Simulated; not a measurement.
Values are calculated unless marked as measured or tabulated.
Br2+, 33 electrons, occupied as [Ar] 3d10 4s2 4p2 4d1 (not the ground configuration).

Code: a radial shooting solver on a logarithmic mesh with Libxc functionals. Model: scalar-relativistic Kohn-Sham, PBE, spin-unpolarised, spherical densities, finite nucleus; Fermi nuclear charge, rms radius 4.1629 fm.

Energy parts (hartree):
part                       energy
total                 -2604.46475
kinetic                2660.86781
electron-nucleus      -6247.62034
Hartree                1073.50470
exchange-correlation    -91.21692

Orbitals (lengths in bohr, moments of r in powers of bohr; <r^-3> diverges for s and p1/2):
orbital  occ.  eigenvalue (hartree)  <r^-3>
1s          2             -490.4861       -
2s          2             -64.72808       -
2p          6             -57.21500    1357
3s          2              -9.77809       -
3p          6              -7.40439   197.0
3d         10              -3.47709   23.37
4s          2              -1.63342       -
4p          2              -1.12118   19.84
5s          0              -0.47964       -
4d          1              -0.47585   1.148
5p          0              -0.35947   3.651

The highest occupied level is 4d at -12.948 eV. The configuration is held as typed, so some empty levels lie below it. The electron density at the nucleus is 4.5e+04 e/bohr^3 (large components only). The density falls to 0.001 e/bohr^3 at r = 3.95 bohr. Summed over all electrons, <r^2> = 29.72 bohr^2, which gives a Langevin (diamagnetic) susceptibility term of -23.5 x 10^-6 cm^3/mol.

Cost: the run behind this took 0.15 s of wall time on one thread (processor not recorded).
